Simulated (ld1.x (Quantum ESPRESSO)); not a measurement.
**An all-electron radial function and its pseudo partner (actinium (Ac))**

Columns: radius, all-electron u(r) and pseudo u(r) of the 6d shell (level -2.05 eV) of actinium in the configuration [Rn] 6d1.5 7s1.5 7p0; PBEsol, scalar-relativistic, TM scheme, ld1.x (Quantum ESPRESSO) 7.5.

```json
{"r (bohr)": "0.205", "all-electron": "-0.0862", "pseudo": "-0.0013"}
{"r (bohr)": "0.410", "all-electron": "-0.0422", "pseudo": "-0.0103"}
{"r (bohr)": "0.615", "all-electron": "0.2032", "pseudo": "-0.0331"}
{"r (bohr)": "0.820", "all-electron": "0.2363", "pseudo": "-0.0734"}
{"r (bohr)": "1.025", "all-electron": "0.1181", "pseudo": "-0.1316"}
{"r (bohr)": "1.230", "all-electron": "-0.0481", "pseudo": "-0.2045"}
{"r (bohr)": "1.435", "all-electron": "-0.2063", "pseudo": "-0.2855"}
{"r (bohr)": "1.640", "all-electron": "-0.3352", "pseudo": "-0.3664"}
{"r (bohr)": "1.845", "all-electron": "-0.4307", "pseudo": "-0.4387"}
{"r (bohr)": "2.050", "all-electron": "-0.4958", "pseudo": "-0.4959"}
{"r (bohr)": "2.255", "all-electron": "-0.5359", "pseudo": "-0.5349"}
{"r (bohr)": "2.460", "all-electron": "-0.5566", "pseudo": "-0.5562"}
{"r (bohr)": "2.665", "all-electron": "-0.5630", "pseudo": "-0.5629"}
{"r (bohr)": "2.870", "all-electron": "-0.5591", "pseudo": "-0.5591"}
{"r (bohr)": "3.075", "all-electron": "-0.5481", "pseudo": "-0.5481"}
{"r (bohr)": "3.280", "all-electron": "-0.5322", "pseudo": "-0.5322"}
{"r (bohr)": "3.485", "all-electron": "-0.5132", "pseudo": "-0.5132"}
{"r (bohr)": "3.690", "all-electron": "-0.4921", "pseudo": "-0.4921"}
{"r (bohr)": "3.895", "all-electron": "-0.4698", "pseudo": "-0.4698"}
{"r (bohr)": "4.100", "all-electron": "-0.4467", "pseudo": "-0.4467"}
{"r (bohr)": "4.305", "all-electron": "-0.4235", "pseudo": "-0.4235"}
{"r (bohr)": "4.510", "all-electron": "-0.4002", "pseudo": "-0.4002"}
{"r (bohr)": "4.715", "all-electron": "-0.3772", "pseudo": "-0.3772"}
{"r (bohr)": "4.920", "all-electron": "-0.3547", "pseudo": "-0.3547"}
{"r (bohr)": "5.125", "all-electron": "-0.3327", "pseudo": "-0.3327"}
{"r (bohr)": "5.330", "all-electron": "-0.3114", "pseudo": "-0.3114"}
```

How many radial nodes do the two functions have?

The all-electron 6d function has n − l − 1 = 3 (the table is too coarse to show those close to the nucleus); the pseudo-wave has 0, since the states of the same l below it are removed with the core.

At about which radius was the pseudo-wave matched?

3.00 bohr. The columns agree to 0.0005 from 2.46 bohr on; several derivatives are matched, so the curves merge somewhat inside the radius.

Is the pseudo-wave norm-conserving?

Yes: the TM scheme keeps the norm inside the radius equal to the all-electron one, which fixes the energy derivative of the logarithmic derivative at the level.

The run behind this took 2.1 s (wall time) on one thread (processor not recorded).
